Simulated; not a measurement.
HgC2N2⁺, that is Hg(CN)2 with one electron fewer, relaxed as a doublet with UKS B3LYP-D4/def2-SVP, starting from the B3LYP-D4/def2-SVP geometry of the neutral singlet. Force threshold 0.02 eV/Å.

In the def2 sets Hg takes a core potential; there is no spin–orbit coupling.

Start:

| atom | x (Å) | y (Å) | z (Å) |
| --- | --- | --- | --- |
| Hg1 | -0.001 | 0.002 | 0.001 |
| C2 | 1.077 | 1.150 | -1.279 |
| N3 | 1.699 | 1.803 | -2.011 |
| C4 | -1.079 | -1.148 | 1.280 |
| N5 | -1.696 | -1.807 | 2.010 |

Estimate the energy that the relaxation releases and the steps that it takes.

7.6 kJ/mol, in 9 steps; 72 s on 4 threads of Intel Xeon Platinum 8259CL on a shared host. The force fell under the threshold at step 8, but the optimiser went on. No frequencies were taken in this run, so the end may be a saddle point.

Does the start keep its bonding?

By distances, no bond broke or formed. The bond that changes most is C4–N5, from 1.16 to 1.18 Å (atoms count from 1).

Predict the relaxed structure.


```xyz
5

Hg   -0.003    0.004    0.001
C     1.055    1.189   -1.273
N     1.739    1.780   -2.038
C    -1.110   -1.114    1.294
N    -1.681   -1.859    2.016
```
Bond lengths: 2 × C–Hg 2.04 Å; 2 × C–N 1.18 Å.
